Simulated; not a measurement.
# Reading a saddle point

A first-order saddle point of CH$_{10}$OSi$_{2}$, closed shell, PBE0-D4/def2-TZVP, with one imaginary mode of 1095i cm⁻¹:

```
atom    x (Å)    y (Å)    z (Å)
 Si1  -0.8549  -0.3450  -0.2646
  C2   1.0092  -1.1469   0.6514
  H3  -0.9230  -1.6256  -1.0194
  H4  -2.2816   0.1418  -0.4470
 Si5   0.2316   1.4420  -1.3118
  H6  -0.0649  -0.4804   1.5019
  O7  -1.1385  -0.2335   1.5739
  H8   1.7199  -0.6583   1.3355
  H9   1.5057  -1.1427  -0.3188
 H10   0.9009  -2.1894   0.9639
 H11   0.0009   2.6683  -0.4883
 H12   1.7039   1.2719  -1.4608
 H13  -0.3613   1.6925  -2.6553
 H14  -1.4481   0.6055   1.9395
```

Computed with an electronic-structure code (basis: def2-TZVPP and def2-QZVPP); correlated methods freeze the cores. Extrapolation: Hartree–Fock as exp(−7.88 √X), correlation as X^−2.97.

Which contacts change along the imaginary mode, and what lies on either side? (A judgement: the text doesn't fix the answer.)

By the calculation: The step is CH₈Si₂ ([CH3][SiH2][SiH3]) + H₂O → Si₂H₆O ([OH][SiH2][SiH3]) + CH₄, with the molecules in contact on both sides. Shortening one way: Si1–O7, C2–H6; lengthening the same way: Si1–C2, H6–O7.
```
  pair  one side (Å)  saddle (Å)  other side (Å)
Si1–O7          3.52        1.86            1.66
 C2–H6          3.71        1.52            1.09
Si1–C2          1.87        2.23            4.01
 H6–O7          0.96        1.10            2.70
```

Which side is lower, and how far does the saddle lie above each? (To be estimated.)

By the calculation: The side with Si1–O7, C2–H6 short is lower by 0.806 eV; the saddle lies 3.018 eV above it and 2.212 eV above the other (CCSD(T) at an estimated basis limit (MP2 extrapolated from triple and quadruple zeta, plus CCSD(T) − MP2 in triple zeta); electronic energies).

No T1 diagnostic of these runs exceeds 0.013.

Labels in which every atom is bracketed show which atoms are joined, not bond orders.

For scale, one of the runs: CCSD(T)/def2-TZVPP, 286 basis functions, launched by `dft run in.yaml --threads 8 --pin off --events-out ev --progress --plain --max-ram 19148MiB`. Time: 99 s of wall clock on 8 CPU threads of an Arm Neoverse V1; the host was shared. Peak host memory: 8.3 GiB.
